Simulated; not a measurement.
Input (CCSD(T)/STO-3G):

Input:
```yaml
crystal:
  periodic: [false, false, false]
  atoms:
    - {symbol: C, position_ang: [-1.77098308, 0.09004013, -0.78796614]}
    - {symbol: C, position_ang: [-2.55384296, 1.16295614, -0.12192845]}
    - {symbol: C, position_ang: [-0.64747542, -0.59184269, -0.09342834]}
    - {symbol: C, position_ang: [0.63303875, 0.28189759, 0.01194858]}
    - {symbol: C, position_ang: [1.73174015, -0.41112706, 0.75229994]}
    - {symbol: C, position_ang: [2.90857842, -0.74599962, 0.23848246]}
    - {symbol: H, position_ang: [-1.87238224, -0.03788482, -1.85926018]}
    - {symbol: H, position_ang: [-2.75297261, 0.91923662, 0.92665860]}
    - {symbol: H, position_ang: [-2.02058549, 2.12672153, -0.11774376]}
    - {symbol: H, position_ang: [-3.50941683, 1.33881895, -0.61941965]}
    - {symbol: H, position_ang: [-0.94992121, -0.86679922, 0.92471422]}
    - {symbol: H, position_ang: [-0.38337642, -1.51903009, -0.60757615]}
    - {symbol: H, position_ang: [0.96980176, 0.55371445, -0.99130844]}
    - {symbol: H, position_ang: [0.37295972, 1.21255318, 0.52666900]}
    - {symbol: H, position_ang: [1.51579726, -0.66969310, 1.78665322]}
    - {symbol: H, position_ang: [3.16400013, -0.51199835, -0.78922441]}
    - {symbol: H, position_ang: [3.65976065, -1.26118596, 0.82338925]}
basis:
  gaussian:
    orbitals: STO-3G
magnetization: {spin_polarized: true, initial_magnetization: 1}
correlation: {method: ccsd_t, electrons: outside_noble_gas}
```

Output:

```
Functional definition: HF
integrals: 0.02 GiB planned
572 factors; integrals over basis functions are off by at most 4.0e-5 eV
0.10 GiB of device memory are held for the factors and their scratch space
mean field: 0.14 GiB planned
mean field evaluation 1: about -6277.3270 eV, gradient 1.3e1 eV
mean field evaluation 2: about -6277.6640 eV, gradient 1.3e1 eV
mean field evaluation 4: about -6279.2649 eV, gradient 1.5e0 eV
mean field evaluation 8: about -6279.2915 eV, gradient 8.9e-2 eV
mean field evaluation 16: about -6279.3857 eV, gradient 5.6e-2 eV
mean field evaluation 32: about -6278.9792 eV, gradient 8.1e-2 eV
mean field evaluation 64: about -6279.2886 eV, gradient 2.3e-4 eV
mean field -6279.38584841 eV, -230.7631736086 hartree, gradient 2.9e-6 eV, S^2 1.026616; 3 other end points of the search recorded, 0 dependent functions left out
determinant -6279.38584841 eV, -230.7631736086 hartree, with singles and doubles -6290.29559548 eV, -231.1640994184 hartree
determinant -6279.36257880 eV, -230.7623184663 hartree, with singles and doubles -6290.29702518 eV, -231.1641519588 hartree
determinant -6279.38584841 eV, -230.7631736086 hartree, with singles and doubles -6290.29388543 eV, -231.1640365752 hartree
determinant -6279.36257880 eV, -230.7623184663 hartree, with singles and doubles -6290.29507669 eV, -231.1640803531 hartree
6 core orbitals not correlated
reference -6279.36257880 eV, -230.7623184663 hartree; 18, 17 occupied and 17, 18 virtual orbitals, 572 factors
second order -7.82131780 eV of doubles, -0.00000000 eV of singles
coupled cluster: 0.21 GiB planned
cycle   1  -10.93249644 eV  change    1.4e-6 eV  update   1.9e-6
coupled cluster: 0.21 GiB planned
perturbative correction -0.08377839 eV, -0.0030787990 hartree
Total energy: -6290.37885363 eV, -231.1671590990 hartree
```

It need not be the lowest isomer of its formula.

The reference determinant (-6279.3626 eV) is spin-contaminated: <S^2> is 1.01 against 0.75 for a pure state. It is not the lowest Hartree-Fock solution found (-6279.3858 eV, <S^2> 1.03), but it gives the slightly lower energy with singles and doubles.
